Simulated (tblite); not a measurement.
Species: C3H7FO2Si2.
SMILES with atom numbers: `[CH3:1][O:2][Si@@H:3]1[CH:4]=[C:5]([F:6])[SiH2:7][O:8]1` (hydrogens: H9, H10, H11 on C1; H12 on Si3; H13 on C4; H14, H15 on Si7)

Computed with GFN2-xTB (tblite), gas phase: L-BFGS steps from a force-field or distance-geometry start until the largest atomic force falls under 0.01 eV/Å.

Step 27: E = -719.0408 eV
```
atom  x, y, z in Å  |  force x, y, z in eV/Å
C1      2.8080   -0.0139   -0.0975    0.004  -0.013  -0.006
O2      1.5811   -0.6910   -0.1771    0.025   0.050   0.029
Si3     0.2475   -0.3391    0.6580    0.073  -0.001   0.077
C4     -1.1719   -1.3573   -0.0026    0.022   0.023   0.018
C5     -2.1687   -0.5677   -0.3888    0.003  -0.023   0.001
F6     -3.3418   -1.0791   -0.8378   -0.041  -0.008  -0.042
Si7    -1.8336    1.2977   -0.3139   -0.036   0.021  -0.038
O8     -0.3358    1.1654    0.3255    0.005  -0.024   0.028
H9      3.2266   -0.1032    0.9086   -0.015   0.002  -0.058
H10     3.4881   -0.4714   -0.8175   -0.026   0.022   0.021
H11     2.6757    1.0449   -0.3320    0.033  -0.055   0.010
H12     0.4316   -0.3469    2.1071    0.004   0.007  -0.029
H13    -1.2408   -2.4313   -0.0195   -0.029  -0.026   0.004
H14    -2.6734    2.0102    0.6385    0.004  -0.013   0.004
H15    -1.6968    1.8906   -1.6369   -0.027   0.038  -0.018
```

Step 28: E = -719.0417 eV
```
atom  x, y, z in Å  |  force x, y, z in eV/Å
C1      2.8089   -0.0161   -0.0983    0.003  -0.021  -0.010
O2      1.5808   -0.6907   -0.1703    0.009   0.046   0.029
Si3     0.2483   -0.3354    0.6642    0.029  -0.008   0.049
C4     -1.1684   -1.3541   -0.0041    0.015  -0.007   0.027
C5     -2.1669   -0.5677   -0.3926    0.002  -0.016   0.012
F6     -3.3388   -1.0820   -0.8435   -0.009   0.004  -0.037
Si7    -1.8342    1.2978   -0.3130   -0.031   0.009  -0.034
O8     -0.3370    1.1681    0.3298   -0.011  -0.021   0.016
H9      3.2335   -0.1065    0.9048   -0.012   0.009  -0.049
H10     3.4813   -0.4783   -0.8217   -0.002   0.028   0.009
H11     2.6775    1.0424   -0.3342    0.039  -0.052   0.013
H12     0.4285   -0.3413    2.1133    0.008   0.004  -0.021
H13    -1.2362   -2.4285   -0.0225   -0.022  -0.020   0.007
H14    -2.6777    2.0074    0.6363   -0.007  -0.002   0.027
H15    -1.7039    1.8930   -1.6342   -0.010   0.046  -0.039
```

Step 29: E = -719.0422 eV
```
atom  x, y, z in Å  |  force x, y, z in eV/Å
C1      2.8095   -0.0184   -0.0992    0.004  -0.019  -0.010
O2      1.5804   -0.6895   -0.1643   -0.007   0.026   0.019
Si3     0.2490   -0.3325    0.6696   -0.017  -0.009   0.014
C4     -1.1654   -1.3521   -0.0048    0.000  -0.027   0.030
C5     -2.1653   -0.5682   -0.3950    0.000  -0.006   0.015
F6     -3.3365   -1.0842   -0.8483    0.022   0.011  -0.028
Si7    -1.8352    1.2980   -0.3126   -0.020  -0.004  -0.025
O8     -0.3384    1.1699    0.3332   -0.029  -0.014   0.003
H9      3.2387   -0.1087    0.9010    0.001   0.008  -0.022
H10     3.4761   -0.4832   -0.8251    0.022   0.019  -0.010
H11     2.6796    1.0394   -0.3356    0.038  -0.026   0.008
H12     0.4257   -0.3362    2.1176    0.013   0.001   0.004
H13    -1.2328   -2.4271   -0.0252   -0.014  -0.008   0.011
H14    -2.6812    2.0054    0.6356   -0.011   0.001   0.035
H15    -1.7086    1.8954   -1.6329   -0.001   0.047  -0.044
```

Task: Estimate the geometry and energy of step 30. (The exact step hangs on the optimiser's Hessian estimate; all steps are aligned on step 29, rigid shifts and turns removed.)

Result: E = -719.0427 eV, largest force 0.055 eV/Å
```
atom  x, y, z in Å  |  force x, y, z in eV/Å
C1      2.8100   -0.0205   -0.1002    0.006  -0.011  -0.008
O2      1.5799   -0.6882   -0.1594   -0.018   0.003   0.004
Si3     0.2490   -0.3304    0.6739   -0.046  -0.006  -0.013
C4     -1.1630   -1.3512   -0.0049   -0.016  -0.034   0.029
C5     -2.1638   -0.5687   -0.3962   -0.001   0.002   0.013
F6     -3.3341   -1.0856   -0.8523    0.040   0.012  -0.022
Si7    -1.8367    1.2983   -0.3127   -0.011  -0.007  -0.017
O8     -0.3402    1.1709    0.3357   -0.042  -0.007  -0.006
H9      3.2425   -0.1103    0.8977    0.015   0.002   0.006
H10     3.4725   -0.4866   -0.8280    0.035   0.007  -0.023
H11     2.6819    1.0366   -0.3365    0.033   0.004  -0.001
H12     0.4235   -0.3319    2.1208    0.017  -0.001   0.027
H13    -1.2303   -2.4263   -0.0274   -0.007  -0.003   0.016
H14    -2.6840    2.0040    0.6360   -0.008  -0.002   0.031
H15    -1.7116    1.8979   -1.6326    0.003   0.042  -0.035
```

The energy changes by -0.0004 eV. The first-order estimate −F·Δx gives -0.0006 eV and the mean of the old and new forces, exact on a quadratic surface, -0.0004 eV. The step makes an angle of 74° with the force vector and moves no atom by more than 0.006 Å.

What follows is the cost of the whole relaxation. The run took 0.47 s of wall time on one thread of an Arm Neoverse V1, shared host with 32 logical CPUs at a one-minute load of 26.
